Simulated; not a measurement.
W(CH)Me3 (C4H10W) was relaxed with PBE-D4 (def2-SVP) in these states: charge +1 doublet, neutral singlet. The geometries follow in no particular order.

In the def2 sets W takes a core potential; there is no spin–orbit coupling.

A:

```
atom   x (Å)   y (Å)   z (Å)
  W1   0.004  -0.098  -0.042
  C2   0.066  -1.713  -0.744
  H3   0.103  -2.722  -1.183
  C4  -0.149  -0.506   2.026
  H5  -0.179   0.452   2.598
  H6   0.704  -1.118   2.393
  H7  -1.076  -1.083   2.245
  C8  -1.726   0.722  -0.939
  H9  -1.894   1.758  -0.556
 H10  -2.632   0.111  -0.732
 H11  -1.611   0.763  -2.045
 C12   1.839   0.742  -0.671
 H13   1.936   0.744  -1.779
 H14   2.696   0.156  -0.273
 H15   1.919   1.793  -0.300
```

B:

```xyz
15

W    -0.2247    0.0706   -0.0246
C    -1.6851    0.7791   -0.8824
H    -2.5449    1.2086   -1.4267
C    -0.6576   -0.4236    1.9410
H     0.2238   -0.8751    2.4515
H    -1.5017   -1.1532    1.9304
H    -0.9662    0.5076    2.4718
C     1.2303    1.5180   -0.2486
H     2.2006    1.0946    0.1045
H     0.9500    2.3737    0.4137
H     1.3321    1.9040   -1.2854
C     0.3422   -1.5155   -1.2177
H     0.3878   -1.2804   -2.3022
H    -0.4182   -2.3209   -1.0660
H     1.3316   -1.8873   -0.8592
```

Problem. Judge from the bond lengths which geometry belongs to which state (an estimate).

Solution. A is the neutral singlet (W1–C2 1.763 Å, W1–C12 2.114 Å, W1–C8 2.114 Å); B is the charge +1 doublet (W1–C2 1.836 Å, W1–C12 2.064 Å, W1–C8 2.064 Å).

The restricted singlet is unstable towards broken spin symmetry in Hartree–Fock (as tested in another run); at PBE-D4/def2-SVP this wasn't settled.

Time and hardware: of two timed runs behind this (PBE-D4/def2-SVP relaxation; inputs of 15 atoms), the shorter took 8.5 s of wall time and the longer 16 s, on 4 threads of Arm Neoverse V2. Launch command: `dft run in.yaml --threads 4 --pin off --events-out ev --progress --plain --max-ram 4787MiB`. The hosts were shared, so the times are rough. The program was a development build.
